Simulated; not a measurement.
All-electron atom: B4+ in 2s1 (not the ground configuration). All-electron calculation, non-relativistic Kohn-Sham, BLYP, spin-polarised, spherical densities, point nucleus; open shells are filled with parallel spins first. Program: a radial shooting solver on a logarithmic mesh with Libxc functionals.

Normalised radial functions P(r) = r R(r), r in bohr:

r	2p up
0.01465	0.0024
0.01613	0.0029
0.01775	0.0034
0.01954	0.0042
0.02151	0.0050
0.02368	0.0060
0.02607	0.0073
0.02846	0.0086
0.03133	0.0104
0.03449	0.0125
0.03796	0.0150
0.04179	0.0180
0.046	0.0215
0.05063	0.0258
0.05529	0.0304
0.06086	0.0363
0.067	0.0433
0.07375	0.0515
0.08118	0.0613
0.08936	0.0727
0.09836	0.0861
0.1074	0.1003
0.1182	0.1182
0.1301	0.1390
0.1433	0.1628
0.1577	0.1901
0.1736	0.2211
0.1911	0.2562
0.2086	0.2921
0.2297	0.3354
0.2528	0.3831
0.2783	0.4352
0.3063	0.4911
0.3372	0.5506
0.3712	0.6127
0.4053	0.6699
0.4461	0.7306
0.4911	0.7901
0.5406	0.8468
0.595	0.8984
0.655	0.9420
0.721	0.9737
0.7873	0.9886
0.8667	0.9862
0.954	0.9629
1.05	0.9187
1.156	0.8549
1.272	0.7741
1.401	0.6802
1.529	0.5872
1.684	0.4834
1.853	0.3829
2.04	0.2907
2.245	0.2108
2.472	0.1453
2.721	0.0948
2.971	0.0607
3.27	0.0351
3.6	0.0188
3.963	0.0093

2p up (empty): eigenvalue -77.238 eV, 0 radial nodes, <r> = 1.01 bohr, 90 % of the charge inside 1.60 bohr.

The calculation behind this needed 0.04 s (wall time) on one thread (processor not recorded).
